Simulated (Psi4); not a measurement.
AlI$_{2}$ (SMILES [I][Al][I]), doublet, at a GFN2-xTB geometry (linear here, whereas the free radical is expected to be bent) (the spin is typed, not shown lowest) (core potentials on I).

The Psi4 input:
```
memory 2 GB

molecule mol {
0 2
Al    0.000000    0.000000    0.000000
I     0.000000    0.000000    2.590067
I    -0.000000   -0.000000   -2.590067
}

set {
  basis def2-qzvp
  reference uks
}

energy('blyp')
print_variables()
```

**Question.** What is the computed total energy (BLYP/def2-QZVP (Psi4))?

**Answer.** -837.8308 Eh

**Question.** Predict the dipole moment from BLYP/def2-QZVP.

**Answer.** 0.00 D (by the symmetry of this linear geometry; a bent AlI$_{2}$ would have a dipole)

**Question.** Predict the <S^2> from BLYP/def2-QZVP.

**Answer.** 0.753

**Question.** Estimate the number of basis functions that BLYP/def2-QZVP returns for this input.

**Answer.** 234

**Question.** What nuclear repulsion energy does BLYP/def2-QZVP give?

**Answer.** 196.6486 Eh

These values belong to the state on which the SCF converged, which isn't shown to be the lowest.
